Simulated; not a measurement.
Values are calculated unless marked as measured or tabulated.
Isoelectronic series with 45 electrons, all held in the configuration [Kr] 4d9, which need not be the ground one along the series. Level of theory: Dirac Kohn-Sham, PBE, spin-unpolarised, spherical densities, finite nucleus; open shells are shared between the two j in proportion to 2j + 1; Fermi nuclear charge, rms radius of each element as measured or else 0.836 A^(1/3) + 0.57 fm (a radial shooting solver on a logarithmic mesh with Libxc functionals). Total energies (hartree) and orbital eigenvalues (Ry) (* marks an orbital that is empty in some or all of the ions):

| ion | E (hartree) | 4f5/2* | 4d5/2 | 4d3/2 |
|---|---|---|---|---|
| Gd19+ | -11149.0413 | -32.39067 | -42.97882 | -43.50065 |
| Hf27+ | -14759.8262 | -61.79413 | -75.42748 | -76.49516 |
| Hg35+ | -18981.3107 | -99.46113 | -116.0476 | -117.9920 |
| Ra43+ | -23873.6249 | -145.3143 | -164.8180 | -168.0854 |
| Cm51+ | -29521.3237 | -199.3407 | -221.7513 | -226.9249 |
| Rf59+ | -36043.6544 | -261.5568 | -286.8767 | -294.6999 |
| Cn67+ | -43618.9024 | -331.9940 | -360.2288 | -371.6305 |

Run times: 7 timed runs behind this needed 0.15 to 0.16 s of wall time each (median 0.16 s), on one thread (processor not recorded).
